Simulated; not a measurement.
Geometry (Å), basis cc-pwCVTZ:
```xyz
6

P     -1.00461    -0.37909    -0.03251
P      1.00461     0.37909     0.03251
H     -1.59476     0.19173     1.11421
H     -1.58868     0.36374    -1.07947
H      1.58868    -0.36374     1.07947
H      1.59476    -0.19173    -1.11421
```

Output of a run of the program:

```
Functional definition: HF
integrals: 0.89 GiB planned
986 factors; integrals over basis functions are off by at most 7.5e-4 eV
mean field: 0.56 GiB planned
mean field evaluation 1: about -18598.8713 eV, gradient 1.1e1 eV
mean field evaluation 2: about -18598.8785 eV, gradient 1.1e1 eV
mean field evaluation 4: about -18600.1676 eV, gradient 2.0e0 eV
mean field evaluation 8: about -18600.2524 eV, gradient 1.5e-1 eV
mean field evaluation 16: about -18599.9623 eV, gradient 4.2e0 eV
mean field evaluation 32: about -18596.8460 eV, gradient 1.2e0 eV
mean field -18600.25319276 eV, -683.5466971296 hartree, gradient 1.5e-6 eV, S^2 0.822274; 3 other end points of the search recorded, 0 dependent functions left out
determinant -18600.25319276 eV, -683.5466971296 hartree, with singles and doubles -18623.55886699 eV, -684.4031648603 hartree
determinant -18596.88065098 eV, -683.4227585050 hartree, with singles and doubles -18620.74905508 eV, -684.2999061773 hartree
2 core orbitals not correlated
reference -18600.25319276 eV, -683.5466971296 hartree; 15, 14 occupied and 157, 158 virtual orbitals, 986 factors
second order -21.95820225 eV of doubles, -0.00000000 eV of singles
coupled cluster: 1.68 GiB planned
cycle   1  -23.12839890 eV  change    -2.8e0 eV  update   2.3e-2
cycle   2  -23.16597988 eV  change   -3.8e-2 eV  update   4.7e-3
cycle   3  -23.16738421 eV  change   -1.4e-3 eV  update   1.8e-3
cycle   4  -23.16846952 eV  change   -1.1e-3 eV  update   6.9e-4
cycle   5  -23.16888430 eV  change   -4.1e-4 eV  update   3.5e-4
cycle   6  -23.16914577 eV  change   -2.6e-4 eV  update   1.3e-4
cycle   7  -23.16921356 eV  change   -6.8e-5 eV  update   5.9e-5
cycle   8  -23.16918618 eV  change    2.7e-5 eV  update   2.4e-5
cycle   9  -23.16917280 eV  change    1.3e-5 eV  update   9.8e-6
perturbative correction -0.53947283 eV, -0.0198252609 hartree
Total energy: -18623.96183839 eV, -684.4179737862 hartree
```

Question: Write an input that produces this run.

Answer: This is not unique; one that fits is 
Input:
```yaml
crystal:
  periodic: [false, false, false]
  atoms:
    - {symbol: P, position_ang: [-1.00461171, -0.37909113, -0.03250634]}
    - {symbol: P, position_ang: [1.00461171, 0.37909113, 0.03250634]}
    - {symbol: H, position_ang: [-1.59475521, 0.19172810, 1.11421367]}
    - {symbol: H, position_ang: [-1.58868246, 0.36373926, -1.07947105]}
    - {symbol: H, position_ang: [1.58868246, -0.36373926, 1.07947105]}
    - {symbol: H, position_ang: [1.59475521, -0.19172810, -1.11421367]}
basis:
  gaussian:
    orbitals: cc-pwCVTZ.json
total_charge: 1
magnetization: {spin_polarized: true, initial_magnetization: 1}
correlation: {method: ccsd_t, frozen_orbitals: {H: 0, P: 1}}
```
A basis named .json is the Basis Set Exchange file of that set.
